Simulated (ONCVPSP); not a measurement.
**Ge: ONCV pseudisation with PBE, scalar-relativistic reference atom.**

Input for ONCVPSP 4.0.1:

```
# ATOM AND REFERENCE CONFIGURATION
# atsym  z   nc   nv     iexc    psfile
  Ge 32.00    5    3        4      upf
#
#   n    l    f
    1    0    2.00
    2    0    2.00
    2    1    6.00
    3    0    2.00
    3    1    6.00
    3    2   10.00
    4    0    2.00
    4    1    2.00
#
# PSEUDOPOTENTIAL AND OPTIMIZATION
# lmax
    3
#
#   l,   rc,      ep,       ncon, nbas, qcut
    0    1.60    0.00    4    8    5.00
    1    1.60    0.00    4    9    5.40
    2    0.85    0.00    3    7   15.20
    3    1.50    0.42    4    8    6.60
#
# LOCAL POTENTIAL
# lloc, lpopt,  rc(5),   dvloc0
    4    5    0.85   -1.00
#
# VANDERBILT-KLEINMAN-BYLANDER PROJECTORs
# l, nproj, debl
    0    2    1.20
    1    2    0.40
    2    1    3.40
    3    1    3.20
#
# MODEL CORE CHARGE
# icmod, fcfact, rcfact
    3    4.50    1.30
#
# LOG DERIVATIVE ANALYSIS
# epsh1, epsh2, depsh
   -3.00    5.00    0.02
#
# OUTPUT GRID
# rlmax, drl
    6.00    0.01
#
# TEST CONFIGURATIONS
# ncnf
    4
# nvcnf
#   n    l    f
    3
    3    2   10.00
    4    0    2.00
    4    1    1.00
#
    3
    3    2   10.00
    4    0    2.00
    4    1    0.00
#
    3
    3    2   10.00
    4    0    1.00
    4    1    0.00
#
    3
    3    2    9.00
    4    0    2.00
    4    1    2.00
#
```

Command:

```bash
oncvpsp.x < Ge.dat > Ge.out
```

Resulting log (shortened: citation, most of the input echo, consistency checks and plot data are left out):

```
ONCVPSP  (Optimized Norm-Conservinng Vanderbilt PSeudopotential)
scalar-relativistic version 4.0.1

#   n    l    f        energy (Ha)
    1    0    2.00    -4.0281571E+02
    2    0    2.00    -5.0412488E+01
    2    1    6.00    -4.4051811E+01
    3    0    2.00    -6.1919266E+00
    3    1    6.00    -4.2489733E+00
    3    2   10.00    -1.0771536E+00
    4    0    2.00    -4.3112376E-01
    4    1    2.00    -1.4315416E-01

Reference configufation results
  iterations    25
  all-electron total energy (Ha)   -2.09883316D+03

Begin loop to  construct optimized pseudo wave functions
and semi-local pseudopoentials for all angular momenta

   Wellstate for l =  0  n =  5
     eigenvalue =   0.7689
     asymptotic potential =   1.2689
     half-point radius =  3.5319

Calculating optimized projector #   1

 for l=   0

    Fraction of norm inside rc  0.277355
    Optimizing pswf for qcut=   5.01 a_B^-1,  ecut=  12.56 Ha
    Residual kinetic energy error=  2.99D-05 Ha
 ERROR pspot:  first pseudo wave function has node,          program will stop
 ERROR pspot: try changing psp parameters for this l
```

The run stopped because the optimised pseudo-wave of the first projector has a node, so the radial equation cannot be inverted for a potential.

The run took about 0.31 s on one core of a shared server CPU.
